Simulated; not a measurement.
`O[SiH](Cl)C1=CC1` + `[OH][GeH3]` → `O[SiH](Cl)[O][GeH3]` + `C1=CC1`  (ligand exchange at the Si–C bond)

Isolated molecules relaxed with PBE0-D4/def2-TZVP; ΔE leaves out vibrations. CBS: MP2 limit from def2 TZ/QZ plus the TZ coupled-cluster correction, frozen cores. This one scheme is used for every species. Functionals use def2-TZVPP. B3LYP here is the variant with VWN-RPA as its local correlation; programs differ in this. For Ge outer-core shells are correlated without core-valence functions, which leaves a few kJ/mol of doubt a bond. Scalar relativity is left out up to krypton. One conformer a species, not always the lowest.

```
             level  ΔE (kJ/mol)  difference from CCSD(T)/CBS
            PBE-D4        -90.1                         14.9
         r2SCAN-D4       -102.1                          2.9
           PBE0-D4        -96.9                          8.1
          B3LYP-D4       -103.9                          1.1
           ωB97X-V       -105.5                         -0.5
           ωB97M-V       -106.1                         -1.1
            B2PLYP       -104.6                          0.4
               PBE        -89.7                         15.3
            r2SCAN       -102.2                          2.8
              PBE0        -96.6                          8.4
             B3LYP       -102.9                          2.1
     HF/def2-TZVPP       -121.2                        -16.2
    MP2/def2-TZVPP       -102.6                          2.4
SCS-MP2/def2-TZVPP       -105.4                         -0.4
   CCSD/def2-TZVPP       -108.3                         -3.3
CCSD(T)/def2-TZVPP       -105.1                         -0.1
     HF/def2-QZVPP       -122.7                        -17.7
    MP2/def2-QZVPP       -103.0                          2.0
SCS-MP2/def2-QZVPP       -105.8                         -0.8
      HF/CBS(def2)       -122.9                        -17.9
     MP2/CBS(def2)       -102.5                          2.5
    CCSD/CBS(def2)       -108.2                         -3.2
       CCSD(T)/CBS       -105.0                            0
```

Largest T1 diagnostic among the species: 0.011.

From PBE to PBE0 (25 % exact exchange), in def2-TZVPP and without D4, ΔE moves by −7.0 kJ/mol. In def2-TZVPP, CCSD(T) changes the Hartree–Fock value by +16.1 kJ/mol (the triples alone add +3.2 kJ/mol) and MP2 changes it by +18.6 kJ/mol.

CCSD(T)/CBS has its own doubt, a few kJ/mol and more with outer-core shells, so smaller differences from it don't rank the levels.

Wall-clock times of runs on species here (6 to 11 atoms): B97M-V/def2-TZVPP single point (3 runs), 0.8 to 13 s each; PBE0-D4/def2-TZVPP single point (4 runs), 0.3 to 4.9 s each; B3LYP-D4/def2-TZVPP single point (4 runs), 0.4 to 8 s each; PBE0-D4/def2-TZVP vibrational analysis (3 runs), 9.5 s to 4.4 min each; PBE0-D4/def2-TZVP relaxation (4 runs), 1.4 s to 3 min each; CCSD(T)/def2-TZVPP single point (4 runs), 1.8 s to 5.7 min each. They ran on 4 threads of various AMD EPYC, Arm Neoverse and Intel Xeon processors. The hosts were shared with other jobs. The program was a development build.
